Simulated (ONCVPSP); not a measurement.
PBE ONCV dataset for Mo (Z = 42), scalar-relativistic all-electron reference.

| Property | Result |
| --- | --- |
| Element | molybdenum (Mo) |
| Generator | ONCVPSP 4.0.1 |
| Type | optimised norm-conserving Vanderbilt (ONCV) |
| Functional | PBE |
| Relativity | scalar-relativistic |
| Frozen core | [Ar] 3d10 4s2 |
| Valence charge | 12 |
| Reference configuration | 4p6 4d5 5s1 |
| Partial waves | 5s: rc 2.35 bohr, ncon 4, nbas 8, qcut 3.1 1/bohr, 2 projectors, debl 2.6 Ha; 4p: rc 1.80 bohr, ncon 4, nbas 8, qcut 9.6 1/bohr, local; 4d: rc 2.10 bohr, ncon 3, nbas 8, qcut 7.6 1/bohr, 3 projectors, debl 3.3 Ha; f scattering state at 0.33 Ha: rc 2.30 bohr, ncon 4, nbas 8, qcut 4.8 1/bohr, 2 projectors, debl 1.6 Ha |
| Local potential | the p channel |
| Core correction | polynomial model core, fcfact 0.35 |

All-electron outer shells of the reference configuration (PBE, scalar-relativistic, ld1.x):

| shell | level (eV) | outermost node (bohr) | outermost maximum (bohr) |
| --- | --- | --- | --- |
| 4s | -64.35 | 0.51 | 0.99 |
| 4p | -38.49 | 0.52 | 1.08 |
| 5s | -4.09 | 1.34 | 2.93 |
| 4d | -3.75 | 0.53 | 1.38 |

Calculated quality:

* Cutoffs needed: 21 Ha and 28 Ha (the cutoffs (Ha) at which the residual kinetic energy of the hardest occupied pseudo-wave falls to 1 and 0.1 mHa per electron)
* Ghost test: ghosts flagged at negative energy: s at -32.2 eV; no localised positive-energy state flagged; a true bound ghost makes a file unfit for plane-wave use
* Configuration tests: 2 of 4 tests not solved or not reliable
* rms error of d²Exc/dni dnj: 3.01 mHa without and 0.34 mHa with the model core

Generation and tests took about 5.1 s on one core of a shared server CPU.
